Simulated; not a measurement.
All-electron atom: the seaborgium ion Sg4+ in [Rn] 5f14 6d2. Method: scalar-relativistic Kohn-Sham, PBEsol, spin-unpolarised, spherical densities, finite nucleus; Fermi nuclear charge, rms radius 5.97 fm (estimated from 0.836 A^(1/3) + 0.57 fm); computed with a radial shooting solver on a logarithmic mesh with Libxc functionals.

Radial electron density D(r) = 4 pi r^2 rho(r):

r (bohr)  D(r) (e/bohr)
0.002467          112.0
0.003344          136.1
0.004496          154.4
0.006093          162.2
0.008192          156.3
0.0111            142.8
0.01505           139.8
0.02023           163.9
0.02742           204.7
0.03686           216.1
0.04996           184.6
0.06716           176.9
0.09102           212.7
0.1224            189.7
0.1659            142.9
0.223             163.7
0.3022            124.6
0.4063            66.08
0.5507            63.73
0.7404            47.46
1.003             26.31
1.349             13.60
1.828             4.786
2.458             1.092
3.331            0.1492
4.479          0.009978
6.07          0.0001596

D(r) has 5 maxima, at r = 0.00619, 0.0340, 0.0978, 0.232, 0.538 bohr, and minima at 0.0136, 0.0605, 0.169, 0.454 bohr, inside which lie 1.79, 10.64, 30.32, 62.94 electrons.

Time and hardware: the calculation behind this took 0.2 s on one thread (processor not recorded).
